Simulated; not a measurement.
A set of 12 reactions (redistribution), with CCSD(T)/CBS values in kJ/mol:

```csv
reaction,ΔE
`N[Si]Cl` + `[OH][Mo](=[S])(=[S])[Cl]` → `N[Si]O` + `[S]=[Mo](=[S])([Cl])[Cl]`,-27.9
`C[Si](F)(S)Cl` + `CC[O][Al]([F])[F]` → `CCO[Si](C)(F)Cl` + `[F][Al]([F])[SH]`,-43.0
`C=CB(C)[SiH3]` + `[CH3][AlH][CH]=N` → `C=CB(C)C=N` + `[CH3][AlH][SiH3]`,-39.6
`C[N](C)[Ge]([F])([F])[F]` + `BN=C=O` → `O=C=[N][Ge]([F])([F])[F]` + `BN(C)C`,-61.1
`CC(C)B(F)F` + `O=C=[N][SnH3]` → `O=C=NB(F)F` + `C[CH](C)[SnH3]`,-16.5
`S=CB(S)Cl` + `CC[SiH2][SeH]` → `CCB(S)Cl` + `S=C[SiH2][SeH]`,2.1
`[F][Hf]([F])([Cl])[c]1ccccc1` + `FB(F)I` → `[F][Hf]([F])([Cl])[I]` + `FB(F)c1ccccc1`,-159.9
`BC(F)Cl` + `C[SiH2]N(C)[SiH3]` → `CBC(F)Cl` + `CN([SiH3])[SiH3]`,-6.0
`CN[SiH]([SiH3])Cl` + `F[SiH2]SS` → `CN[SiH](S)Cl` + `F[SiH2]S[SiH3]`,-175.4
`CC[BH][SnH3]` + `C#CC[SiH2]C` → `C#CCBCC` + `C[SiH2][SnH3]`,-39.1
`[SiH3][N]([SiH3])[In]([Cl])[Cl]` + `CN(C)[Si]Br` → `C[N](C)[In]([Cl])[Cl]` + `[SiH3]N([SiH3])[Si]Br`,25.9
`C[Si](F)(S)Cl` + `B[SiH](N)F` → `B[Si](C)(F)S` + `N[SiH](F)Cl`,-12.4
```

Calculated with an electronic-structure code (gas phase, PBE0-D4/def2-TZVP geometries, no zero-point term in ΔE). CBS: MP2 limit from def2 TZ/QZ plus the TZ coupled-cluster correction, frozen cores. This one scheme is used for every species. DFT in def2-TZVPP. B3LYP here is the variant with VWN-RPA as its local correlation; programs differ in this. Elements past krypton have def2 core potentials. For Br, Ge, Hf, I, In, Mo, Se, Sn outer-core shells are correlated without core-valence functions, which leaves a few kJ/mol of doubt a bond. Scalar relativity is left out up to krypton. Each species was taken in one conformer, which may not be the lowest. Close contacts that the SMILES don't draw, and that count in the energies: Cl···B 2.15 Å in `BC(F)Cl`; Cl···B 2.39 Å in `CBC(F)Cl`; S···B 2.10 Å in `B[Si](C)(F)S`.

**Question.** Give the mean, mean absolute and largest difference (level minus CCSD(T)/CBS, kJ/mol) for: PBE-D4, PBE0-D4, B3LYP-D4, ωB97M-V, B2PLYP, PBE, r2SCAN, B3LYP, HF/def2-TZVPP, MP2/def2-TZVPP, CCSD/def2-TZVPP, SCS-MP2/def2-QZVPP, HF/CBS(def2), CCSD/CBS(def2). (An estimate is asked.)

**Answer.** Computed: 
```csv
level,mean,mean absolute,largest
PBE-D4,0.4,9.3,-26.5
PBE0-D4,-0.9,5.7,-17.2
B3LYP-D4,1.2,3.5,9.6
ωB97M-V,0.1,2.6,10.4
B2PLYP,-0.4,1.2,-4.1
PBE,0.4,8.6,-26.0
r2SCAN,-1.3,4.6,-17.0
B3LYP,1.1,3.4,10.7
HF/def2-TZVPP,1.0,12.4,49.8
MP2/def2-TZVPP,-3.4,5.5,-23.2
CCSD/def2-TZVPP,0.1,2.2,7.4
SCS-MP2/def2-QZVPP,-1.0,3.8,-17.6
HF/CBS(def2),0.9,12.4,50.3
CCSD/CBS(def2),0.4,2.0,8.7
```

The largest T1 diagnostic in the set is 0.024, for `[OH][Mo](=[S])(=[S])[Cl]` (customary mark 0.02).

CCSD(T)/CBS is a level of theory with its own doubt, and the functionals carry their triple-zeta basis error, so these figures describe this set and don't rank the functionals.

Wall times of runs on species here (4 to 16 atoms): PBE-D4/def2-TZVPP single point (47 runs), 0.9 to 16 s each on 2 to 4 threads, plus one NVIDIA H100 GPU for 8 of the runs; B97M-V/def2-TZVPP single point (37 runs), 2.3 to 31 s each on 2 to 4 threads, plus one NVIDIA H100 GPU for 7 of the runs; PBE0-D4/def2-TZVP relaxation (47 runs), 10 s to 3.4 min each on 2 to 4 threads, plus one NVIDIA H100 GPU for 8 of the runs; PBE0-D4/def2-TZVP vibrational analysis (37 runs), 26 s to 8.5 min each on 2 to 4 threads, plus one NVIDIA H100 GPU for 7 of the runs. They ran on various AMD EPYC, Arm Neoverse and Intel Xeon processors (where recorded). Some hosts and some GPUs were shared, and the program was a development build.
